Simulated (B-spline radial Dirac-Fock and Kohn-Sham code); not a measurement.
# X-ray scattering factor of Yb²⁺

System: Yb²⁺, configuration [Xe] 4f14, inside a Watson sphere of charge -2 and radius 2 Å (a model of the Madelung potential; inside it an electron's potential energy is raised by 14.4 eV).

Input of the calculation (task.json; shells as n, l, electrons):

```json
{"items": [{
  "Z": 70,
  "q": 2,
  "cfg": [[1, 0, 2], [2, 0, 2], [2, 1, 6], [3, 0, 2], [3, 1, 6], [3, 2, 10], [4, 0, 2], [4, 1, 6], [4, 2, 10], [4, 3, 14], [5, 0, 2], [5, 1, 6]],
  "A": 174,
  "rrms": 5.3108,
  "watson": [-2, 2.0],
  "do": ["scatter"],
  "s": [0.0, 0.04, 0.05, 0.07, 0.08, 0.11, 0.13, 0.16, 0.2, 0.25, 0.32, 0.39, 0.49, 0.61, 0.76, 0.95, 1.18, 1.47, 1.83, 2.28, 2.85, 3.54],
  "pz": [0, 0.1, 0.2, 0.3, 0.4, 0.5, 0.6, 0.8, 1.0, 1.2, 1.4, 1.6, 1.8, 2.0, 2.5, 3.0, 4.0, 5.0, 7.0, 10.0, 15.0, 20.0, 30.0, 40.0, 60.0, 100.0],
  "hv_scatter": [2000, 8047.8, 17479.3, 20000, 50000, 100000, 200000, 500000]
}]}
```

Launch: `python xray_run.py task.json out`

Method: configuration-average Dirac-Fock orbitals. Computed with a B-spline atomic structure program. f₀ is the Fourier transform of the spherical electron density, S the Waller-Hartree incoherent function, and s = sin θ/λ. The electron scattering factor follows from the Mott-Bethe formula f_e = 0.023934 Å⁻¹·(Z − f₀)/s².

```
s (Å⁻¹)      f₀       S  f_e (Å)
      0  68.000   0.000        –
   0.04  67.586   0.471   36.110
   0.05  67.356   0.726   25.308
   0.07  66.756   1.380   15.848
   0.08  66.388   1.768   13.508
   0.11  65.045   3.117    9.801
   0.13  63.976   4.120    8.531
   0.16  62.169   5.693    7.321
    0.2  59.498   7.790    6.284
   0.25  55.970  10.280    5.373
   0.32  51.094  13.482    4.419
   0.39  46.610  16.398    3.681
   0.49  41.060  20.090    2.885
   0.61  35.548  23.880    2.216
   0.76  29.974  27.987    1.659
   0.95  24.587  32.512    1.204
   1.18  20.154  37.245    0.857
   1.47  16.795  42.308    0.589
   1.83  14.142  47.126    0.399
   2.28  11.365  51.246    0.270
   2.85   8.402  54.770    0.182
   3.54   6.175  57.767    0.122
```

f₀ starts at the number of electrons, 68, and has fallen to half at s ≈ 0.65 Å⁻¹. The sum of ⟨r²⟩ over the electrons is 35.42 bohr². For an ion f_e diverges as s goes to zero, because of the net charge.
